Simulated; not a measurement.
Species: I II. Configuration: [Kr] 4d9.75 5s2 5p4.25 (fractional occupations, a model configuration).

All-electron calculation, scalar-relativistic Kohn-Sham, TASK exchange with Perdew-Wang LDA correlation, spin-polarised, spherical densities, finite nucleus; open shells are filled with parallel spins first (spin-orbit coupling, left out, can overturn this in heavy ions); meta-GGA in the generalised Kohn-Sham scheme; Fermi nuclear charge, rms radius 4.75 fm. Program: a radial shooting solver on a logarithmic mesh with Libxc functionals.

Energy parts (hartree):
| part | energy |
|---|---|
| total | -7114.90487 |
| kinetic | 7466.90546 |
| electron-nucleus | -17194.07844 |
| Hartree | 2791.88678 |
| exchange-correlation | -179.61867 |

Orbitals (lengths in bohr, moments of r in powers of bohr):
orbital,occ.,eigenvalue (hartree),<r^4>
1s up,1,-1214.801,2.655e-06
1s down,1,-1214.797,2.655e-06
2s up,1,-188.9171,0.0004529
2s down,1,-188.9111,0.0004529
2p up,3,-169.5627,0.0003275
2p down,3,-169.5562,0.0003275
3s up,1,-38.77256,0.01941
3s down,1,-38.76800,0.01941
3p up,3,-32.47138,0.02039
3p down,3,-32.46589,0.02038
3d up,5,-23.00982,0.01782
3d down,5,-23.00272,0.01781
4s up,1,-7.28736,0.5730
4s down,1,-7.26937,0.5728
4p up,3,-5.28855,0.7886
4p down,3,-5.27025,0.7857
4d up,5,-2.34553,1.698
4d down,4.75,-2.32157,1.661
5s up,1,-1.06803,26.35
5s down,1,-1.00660,27.20
5p up,3,-0.62728,51.67
5p down,1.25,-0.56028,55.26

The highest occupied level is 5p down at -15.246 eV. Spin moment in Bohr magnetons: 2. The electron density at the nucleus is 2.575e+05 e/bohr^3 (large components only). The density falls to 0.001 e/bohr^3 at r = 4.14 bohr. Summed over all electrons, <r^2> = 50.30 bohr^2, which gives a Langevin (diamagnetic) susceptibility term of -39.8 x 10^-6 cm^3/mol. The spin density at the nucleus is -1.0351 e/bohr^3 (1s -0.9499, 2s -0.2065, 3s 0.1327, 4s 0.5407, 5s -0.5520).

Run time: the run behind this needed 0.26 s of wall time on one thread (processor not recorded).
